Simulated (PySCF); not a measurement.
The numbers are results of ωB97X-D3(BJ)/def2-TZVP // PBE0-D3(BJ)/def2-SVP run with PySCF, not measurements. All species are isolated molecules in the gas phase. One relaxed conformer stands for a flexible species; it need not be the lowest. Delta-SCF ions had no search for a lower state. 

Reference species (SMILES): `[SiH3][Si]([SiH3])([SiH3])[SiH2]C#N` (neutral, multiplicity 1).

The HOMO–LUMO gap comes out as 11.51 eV. The vertical ionisation energy (Delta-SCF) is 10.10 eV and the HOMO comes out as -10.53 eV.

After one change: the HOMO–LUMO gap decreases by 2.18 eV; the vertical ionisation energy (Delta-SCF) drops by 0.77 eV; the HOMO rises by 0.77 eV.

Task: Name the change that produced these shifts. The new species is one of these.
A. `[SiH3][Si]([SiH3])([SiH3])[SiH2]S` (Si–Si–Si–S torsion -59°, Si–Si–S–H torsion -180°)
B. `[SiH3][SiH2][Si]([SiH3])([SiH3])[SiH3]` (Si–Si–Si–Si torsion 180°)
C. `B[SiH2][Si]([SiH3])([SiH3])[SiH3]`
D. `F[SiH2][Si]([SiH3])([SiH3])[SiH3]` (F–Si–Si–Si torsion 180°)

Result: C, `B[SiH2][Si]([SiH3])([SiH3])[SiH3]`
